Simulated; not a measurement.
At2+, configuration [Xe] 4f14 5d10 6s1 6p3 6d1 (not the ground configuration). Method: scalar-relativistic Kohn-Sham, r2SCAN, spin-unpolarised, spherical densities, finite nucleus; meta-GGA in the generalised Kohn-Sham scheme; Fermi nuclear charge, rms radius 5.5391 fm; computed with a radial shooting solver on a logarithmic mesh with Libxc functionals.

Normalised radial functions P(r) = r R(r), r in bohr:

| r | 5s | 6p |
|---|---|---|
| 0.002415 | 0.1868 | 0.0054 |
| 0.003872 | 0.2294 | 0.0115 |
| 0.006207 | 0.2486 | 0.0237 |
| 0.009872 | 0.2060 | 0.0459 |
| 0.01583 | 0.0529 | 0.0814 |
| 0.02537 | -0.2048 | 0.1195 |
| 0.04035 | -0.3794 | 0.1168 |
| 0.06469 | -0.1240 | 0.0074 |
| 0.1037 | 0.4632 | -0.1589 |
| 0.1663 | 0.2348 | -0.0841 |
| 0.2645 | -0.7290 | 0.2254 |
| 0.424 | -0.0118 | 0.0515 |
| 0.6797 | 1.3294 | -0.3896 |
| 1.081 | 0.8257 | 0.0270 |
| 1.733 | 0.1194 | 0.7154 |
| 2.779 | 0.0032 | 0.6021 |
| 4.455 | 0.0000 | 0.1516 |
| 7.085 | 0.0000 | 0.0087 |
| 11.36 | 0.0000 | 0.0000 |

5s: eigenvalue -213.83 eV, 4 radial nodes at r = 0.0176, 0.0716, 0.185, 0.425 bohr, <r> = 0.791 bohr, 90 % of the charge inside 1.12 bohr. 6p: eigenvalue -25.813 eV, 4 radial nodes at r = 0.0660, 0.189, 0.444, 1.06 bohr, <r> = 2.30 bohr, 90 % of the charge inside 3.31 bohr.

The calculation behind this took 0.12 s of wall time on one thread (processor not recorded).
